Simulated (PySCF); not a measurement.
Mean polarisability (bohr³) of eight halogen compounds: PBE beside M06-2X, computed with PySCF for isolated molecules in the bases named; differences from unrounded values. The eight are the first of their class met in an unordered collection, after screening for sound electronic states; none was chosen by its value. Each molecule has one DFT geometry for both levels.

```csv
molecule,basis,M06-2X
"C3H3F3, SMILES C1(F)([C@@H](F)C1)F",def2-TZVP,35.0
"C4H6F2, SMILES C(F)(F)=C(C)C",def2-TZVP,49.6
"CH3ClOSe, SMILES CO[Se]Cl",def2-TZVP,53.8
"C4HCl2F, SMILES ClC(Cl)=C(F)C#C",def2-TZVP,72.7
"C4H2BrCl, SMILES C(#C)/C=C(\Br)Cl",def2-TZVP,80.7
"2-chlorobuta-1,3-diene (C4H5Cl), SMILES ClC(C=C)=C",def2-TZVP,62.9
"C4H4Cl2, SMILES C=C(Cl)/C=C\Cl",def2-TZVP,75.3
"C2H3Cl3, SMILES ClC(C)(Cl)Cl",def2-TZVP,60.4
```

**Question.** Estimate the PBE values and say how PBE differs from M06-2X over the set. (Estimate from the structure and the level; the computed values follow.)

**Answer.** 
```csv
molecule,PBE,difference
"C3H3F3, SMILES C1(F)([C@@H](F)C1)F",36.8,1.9
"C4H6F2, SMILES C(F)(F)=C(C)C",52.0,2.4
"CH3ClOSe, SMILES CO[Se]Cl",56.2,2.4
"C4HCl2F, SMILES ClC(Cl)=C(F)C#C",76.4,3.7
"C4H2BrCl, SMILES C(#C)/C=C(\Br)Cl",84.4,3.7
"2-chlorobuta-1,3-diene (C4H5Cl), SMILES ClC(C=C)=C",65.0,2.1
"C4H4Cl2, SMILES C=C(Cl)/C=C\Cl",78.3,3.0
"C2H3Cl3, SMILES ClC(C)(Cl)Cl",62.4,2.0
```
PBE lies below M06-2X in 0 and above it in 8 of the eight; the mean signed difference is 2.6 and the largest 3.7 bohr³.
